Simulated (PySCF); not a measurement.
Highest occupied level (eV) of eight silicon and germanium compounds: PBE beside ωB97X, computed with PySCF for isolated molecules in the bases named; differences from unrounded values. The eight are the first of their class met in an unordered collection, after screening for sound electronic states; none was chosen by its value. Each molecule has one DFT geometry for both levels.

```
molecule                                                       basis   ωB97X    PBE  difference
---------------------------------------------------------  ---------  ------  -----  ----------
N-dimethylsilylethanamine (C4H13NSi), SMILES CCN[SiH](C)C  def2-TZVP   -8.83  -5.09        3.74
Si(H)2(Me)(OMe) (C₂H₈OSi), SMILES CO[SiH2]C                def2-TZVP  -10.40  -6.41        3.98
C2H9FOSi2, SMILES OCC[SiH2][SiH2]F                         def2-TZVP  -10.06  -6.51        3.55
CH₆Cl₂Si₂, SMILES [SiH3]C[SiH](Cl)Cl                       def2-TZVP  -11.21  -7.51        3.71
C₃H₉FSi₂, SMILES [SiH3]C/C(=C\F)[SiH3]                     def2-TZVP   -9.51  -6.09        3.42
C2H9FSi2, SMILES C[Si@@H](F)C[SiH3]                        def2-TZVP  -10.98  -7.33        3.65
C₃H₇NSi, SMILES CC1=NC[SiH2]1                              def2-TZVP   -9.11  -5.40        3.71
CH₉FOSi₃, SMILES C[SiH2]O[Si@H](F)[SiH3]                   def2-TZVP  -10.33  -6.77        3.56
```

PBE lies below ωB97X in 0 and above it in 8 of the eight; the mean signed difference is 3.67 and the largest 3.98 eV.
